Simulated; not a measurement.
Computed with an electronic-structure code on PBE0-D4/def2-TZVP structures; ΔE is electronic, products minus reactants. CCSD(T)/CBS adds triple-zeta CCSD(T) − MP2 to the extrapolated MP2 energy (def2 sets, frozen cores). This one scheme is used for every species. Functionals use def2-TZVPP. HSE06 is defined as in plane-wave codes. One conformer a species, not always the lowest.

`BC(=C)C[SiH3]` + `CCS` → `CCS[SiH3]` + `BC(=C)C`  (ligand exchange at the Si–C bond)

Question: Is it downhill or uphill in electronic energy at CCSD(T)/CBS, and by how much? (An estimate is asked.)

Answer: the program gave: Downhill: ΔE = -0.61 eV.

Question: What do these levels give: LDA (SPW92), revPBE-D4, HSE06-D4, CAM-B3LYP-D4, B2PLYP, r2SCAN, HSE06, CAM-B3LYP, LC-ωPBE, HF/def2-SVP, CCSD/def2-SVP, MP2/def2-TZVPP? (An estimate is asked.)

Answer: the program gave: LDA (SPW92) -0.56, revPBE-D4 -0.60, HSE06-D4 -0.62, CAM-B3LYP-D4 -0.58, B2PLYP -0.62, r2SCAN -0.63, HSE06 -0.63, CAM-B3LYP -0.60, LC-ωPBE -0.60, HF/def2-SVP -0.64, CCSD/def2-SVP -0.54, MP2/def2-TZVPP -0.60 eV.

Largest T1 diagnostic among the species: 0.011.

In def2-TZVPP, CCSD(T) changes the Hartree–Fock value by +0.08 eV (the triples alone add +0.00 eV) and MP2 changes it by +0.06 eV. Leaving LDA and LC-ωPBE aside and taking each functional with its dispersion term where it has one, the values, not all of them listed here, spread over 0.05 eV, from B97M-V to CAM-B3LYP-D4. LDA lies +0.06 eV from PBE without D4. At CCSD(T), def2-SVP lies +0.07 eV from the extrapolated value and def2-TZVPP +0.03 eV.

Wall times of runs on species here (9 to 14 atoms): revPBE-D4/def2-TZVPP single point (4 runs), 1.3 to 4.6 s each; CAM-B3LYP-D4/def2-TZVPP single point (4 runs), 1.8 to 10 s each; B97M-V/def2-TZVPP single point (4 runs), 3.8 to 17 s each; PBE0-D4/def2-TZVP vibrational analysis (4 runs), 50 s to 6.6 min each. They ran on 2 to 4 threads of various Arm Neoverse and Intel Xeon processors (where recorded). Some hosts were shared with other jobs. The program was a development build.
